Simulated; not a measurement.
Results of a calculation; reference values are marked as such.
Question: Code: a radial shooting solver on a logarithmic mesh with Libxc functionals. Model: scalar-relativistic Kohn-Sham, PBE, spin-polarised, spherical densities, finite nucleus; open shells are filled with parallel spins first (spin-orbit coupling, left out, can overturn this in heavy ions); Fermi nuclear charge, rms radius of each element as measured or else 0.836 A^(1/3) + 0.57 fm. Response by self-consistent Sternheimer equations with the Hartree and adiabatic LDA kernel, the relativistic mass of each level held fixed and spin-orbit coupling left out. For heavy and open-shell atoms this level of theory can miss by tens of per cent. Rank Sc, Gd, Fr+, Tl+, Am, Db+, Pm+, Li (NIST ground configurations) by static dipole polarisability, largest first.

Answer: Am 147.3, Gd 147.2, Li 137.7, Sc 118.8, Pm+ 84.15, Db+ 40.47, Fr+ 20.61, Tl+ 19.80 bohr^3.

Time and hardware: 8 timed runs behind this took 0.3 to 4.6 s of wall time each (median 3.3 s), on one thread (processor not recorded).
